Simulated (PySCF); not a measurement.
Order these species by their calculated properties.

All species are isolated and taken at one optimised geometry, non-relativistic unless stated; the electronic structure was computed with PySCF and density fitting.

Dipoles, sizes and rotational constants follow the conformer. The torsions of the flexible species, by atom-mapped SMILES:
- `[F:1][C:2]([F:3])([F:4])[c:5]1[cH:6][c:7]([Cl:8])[p:9][cH:10][n:11]1`: F1–C2–C5–C6 180°
- `[CH2:1]=[CH:2]/[C:3]([CH2:4][CH3:5])=[N:6]/[N:7]=[CH:8]\[C:9]([F:10])([F:11])[F:12]`: C1–C2–C3–C4 7°, C2–C3–C4–C5 74°, C3–N6–N7–C8 113°, N7–C8–C9–F10 75°
- `[CH3:1][P:2]([C:3]([F:4])=[C:5]([F:6])[F:7])[n:8]1[cH:9][cH:10][cH:11][cH:12]1`: C1–P2–C3–F4 -14°, C1–P2–N8–C9 -55°
- `[CH3:1][CH2:2][C:3]1([NH:4][SiH2:5][SH:6])[CH2:7][CH2:8]1`: C1–C2–C3–N4 65°, C2–C3–N4–Si5 -136°, C3–N4–Si5–S6 177°, H–S6–Si5–N4 75°
- `[CH3:1][c:2]1[n:3][cH:4][n:5][n:6][c:7]1[O:8][SiH2:9][NH2:10]`: N6–C7–O8–Si9 1°, C7–O8–Si9–N10 -54°, H–N10–Si9–O8 -175°, H–N10–Si9–O8 48°
- `[CH3:1][S@@:2](=[O:3])[CH2:4][CH2:5][C:6]([CH3:7])([CH3:8])[CH3:9]`: C1–S2–C4–C5 -177°, S2–C4–C5–C6 179°, C4–C5–C6–C7 179°
- `[CH2:1]/[CH:2]=[CH:3]\[CH:4]([CH3:5])[CH3:6]`: C2–C3–C4–C5 -112°

The conformers of `FC(F)C1CCCCC1`, `CN1CCC(N([SiH3])[SiH3])=C1F` and `C[C@@H]1CS[C@@](C)(C(=O)O)C1` aren't listed.

Question: Rank by HOMO energy, lowest first (PBE0/pcSseg-1 at GFN2-xTB geometries).
A. `FC(F)C1CCCCC1`
B. `CCC1(N[SiH2]S)CC1`
C. `CP(C(F)=C(F)F)N1C=CC=C1`
D. `CN1CCC(N([SiH3])[SiH3])=C1F`
E. `Cc1cccc[cH+]c1`
F. `FC(F)(F)c1cc(Cl)pcn1`
G. `C=C/C(CC)=N/N=C\C(F)(F)F`

Answer: E (-13.17 eV), A (-8.59 eV), F (-8.05 eV), G (-6.92 eV), B (-6.60 eV), C (-6.42 eV), D (-5.08 eV).

Question: Rank by dipole moment, lowest first (PBE0/pcSseg-1 at GFN2-xTB geometries).
A. `FC(F)(F)c1cc(Cl)pcn1`
B. `CP(C(F)=C(F)F)n1cccc1`
C. `CCC1(N[SiH2]S)CC1`
D. `Cc1ncnnc1O[SiH2]N`
E. `C[S@@](=O)CCC(C)(C)C`

Answer: B (1.57 D), D (1.72 D), A (1.99 D), C (2.42 D), E (3.64 D).

Question: Rank by smallest rotational constant, lowest first (GFN2-xTB).
A. `C[S@@](=O)CCC(C)(C)C`
B. `[CH2]/C=C\C(C)C` [radical]
C. `FC(F)(F)c1cc(Cl)pcn1`
D. `C=C/C(CC)=N/N=C\C(F)(F)F`
E. `Cc1cccc[cH+]c1`

Answer: C (0.412 GHz), D (0.466 GHz), A (0.587 GHz), E (1.277 GHz), B (1.897 GHz).

Q: Give the two extremes of that set in cm⁻¹.

A: `FC(F)(F)c1cc(Cl)pcn1`: 0.0137 cm⁻¹; `[CH2]/C=C\C(C)C` [doublet state]: 0.0633 cm⁻¹.

Question: Rank by HOMO–LUMO gap, lowest first (PBE0/pcSseg-1 at GFN2-xTB geometries).
A. `CC1=C[CH+]C=CC=C1`
B. `FC(F)C1CCCCC1`
C. `C1[C@@H](C)C[C@](C)(C(=O)O)S1`
D. `CCC1(N[SiH2]S)CC1`
E. `C[S@@](=O)CCC(C)(C)C`

Answer: A (5.66 eV), C (6.35 eV), D (7.02 eV), E (7.38 eV), B (9.96 eV).

Cost: 11 timed runs behind this (inputs of 13 to 25 atoms) needed 16 s to 2.6 min of wall time each (median 64 s), on one thread of various AMD EPYC, Arm Neoverse and Intel Xeon processors (where recorded). Some hosts were shared, so the times are rough.
